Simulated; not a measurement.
Reactions of `FC(F)[SiH2][SiH3]`.

Gas-phase electronic energies from the program, PBE0-D4/def2-TZVP geometries. CCSD(T)/CBS is the MP2 limit (def2-TZVPP, def2-QZVPP) plus CCSD(T) − MP2 in def2-TZVPP, frozen cores. This one scheme is used for every species, atoms too. Functionals use def2-TZVPP. Open shells (•) are unrestricted, without spin–orbit coupling. Spin–orbit coupling would lower the free atoms: a little for C, F, Si. Bonds to Br, Ge are less sure, by a few kJ/mol each and by 10 to 20 or more in all where they break to atoms, as the def2 sets lack core-valence functions. Scalar relativity is left out up to krypton. One conformer a species, not always the lowest.

| reaction | CCSD(T)/CBS(def2) (kJ/mol) |
| --- | --- |
| `FC(F)[SiH2][SiH3]` + H₂ → `FC(F)[SiH3]` + SiH₄ | -16 |
| `FC(F)[SiH2][SiH3]` → C• + 2 F• + 6 H• + 2 Si• | ? |
| `FC(F)[SiH2][SiH3]` + `[OH][Al]([Cl])[Br]` → `[SiH3][O][Al]([Cl])[Br]` + `FC(F)[SiH3]` | ? |
| `FC(F)[SiH2][SiH3]` + `O[SiH2]S` → `O[SiH](S)[SiH2][SiH3]` + difluoromethane | -33 |
| `FC(F)[SiH2][SiH3]` + CH₄ → `C[SiH2]C(F)F` + SiH₄ | 6 |
| `FC(F)[SiH2][SiH3]` + H₂O → `O[SiH2]C(F)F` + SiH₄ | -87 |
| `FC(F)[SiH2][SiH3]` + GeH₄ → `[SiH3][SiH2][GeH3]` + difluoromethane | ? |
| `FC(F)[SiH2][SiH3]` + `CO[Si](C)(O)Br` → `C[Si](O)(Br)O[SiH3]` + `C[SiH2]C(F)F` | -202 |
| `FC(F)[SiH2][SiH3]` + `BS[SiH2][SiH2]C` → `BS[SiH2][SiH2][SiH3]` + `C[SiH2]C(F)F` | -12 |
| `FC(F)[SiH2][SiH3]` + `OC[SiH2]S` → `[SiH3]OC[SiH2]S` + `FC(F)[SiH3]` | -84 |

(1) Fill in the missing values. (Best estimate.)

Largest T1 diagnostic: 0.015, for `BS[SiH2][SiH2][SiH3]`.

Results:

(1) The program gave: `FC(F)[SiH2][SiH3]` → C• + 2 F• + 6 H• + 2 Si•: +3564.0 kJ/mol; `FC(F)[SiH2][SiH3]` + `[OH][Al]([Cl])[Br]` → `[SiH3][O][Al]([Cl])[Br]` + `FC(F)[SiH3]`: -103.5 kJ/mol; `FC(F)[SiH2][SiH3]` + GeH₄ → `[SiH3][SiH2][GeH3]` + difluoromethane: -56.7 kJ/mol.

Wall times of runs on species here (2 to 14 atoms): PBE0-D4/def2-TZVPP single point (21 runs), 0.05 to 14 s each on 2 to 4 threads, plus one NVIDIA H100 GPU for 2 of the runs; PBE0-D4/def2-TZVP vibrational analysis (15 runs), 0.15 s to 5.1 min each on 2 to 4 threads. They ran on various AMD EPYC, Arm Neoverse and Intel Xeon processors (where recorded). Some hosts and some GPUs were shared, and the program was a development build.
